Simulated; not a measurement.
Values are calculated unless marked as measured or tabulated.
Kinetic energies: the exact non-interacting value of the Kohn-Sham orbitals and orbital-free approximations, as 100 (|E| - |E exact|)/|E exact|, negative where the magnitude is too small. Species: La3+ [Xe]; Po+ [Hg] 6p3; Ra+ [Rn] 7s1; Tl2+ [Xe] 4f14 5d10 6s1. Code: a radial shooting solver on a logarithmic mesh with Libxc functionals. Model: non-relativistic Kohn-Sham, PBE, spin-polarised, spherical densities, point nucleus. Every spin shell is full or empty, so the densities are truly spherical. Functionals are evaluated on that one density, not self-consistently.

functional,La3+,Po+,Ra+,Tl2+
exact (hartree),8219.31,20675.3,23093.1,18960.3
Thomas-Fermi,-5.14,-4.53,-4.46,-4.60
von Weizsacker,-60.16,-65.18,-65.72,-64.74
TF + vW,+34.70,+30.29,+29.82,+30.66
TF + vW/9,-0.71,-0.66,-0.65,-0.68
TF + vW/5,+2.83,+2.43,+2.40,+2.45
LC94,+0.03,+0.03,+0.04,+0.02
APBEK,+0.07,+0.06,+0.06,+0.05
revAPBEK,+0.24,+0.19,+0.19,+0.18
Perdew 92,-0.70,-0.66,-0.64,-0.67
Pearson,-0.92,-0.81,-0.79,-0.83
LKT,+18.22,+15.63,+15.36,+15.84
Ernzerhof,-0.45,-0.46,-0.45,-0.47

Run times: 4 timed runs behind this needed 0.32 to 0.46 s of wall time each, on one thread of Arm Neoverse N1. The hosts were shared with other jobs, which can slow a run.
